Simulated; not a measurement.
Ca V, configuration [Ne] 3s2 3p4. Calculated with a radial shooting solver on a logarithmic mesh with Libxc functionals: scalar-relativistic Kohn-Sham, BLYP, spin-polarised, spherical densities, point nucleus; open shells are filled with parallel spins first.

X-ray form factor f0, the Fourier transform of the density (f0(0) = 16):

| sin(theta)/lambda (1/angstrom) | f0 (electrons) |
|---|---|
| 0.05 | 15.816 |
| 0.1 | 15.289 |
| 0.15 | 14.491 |
| 0.2 | 13.518 |
| 0.25 | 12.473 |
| 0.3 | 11.444 |
| 0.4 | 9.658 |
| 0.5 | 8.354 |
| 0.6 | 7.447 |
| 0.8 | 6.212 |
| 1 | 5.172 |
| 1.25 | 3.977 |
| 1.5 | 3.022 |
| 2 | 1.907 |

The run behind this took 0.31 s on one thread (processor not recorded).
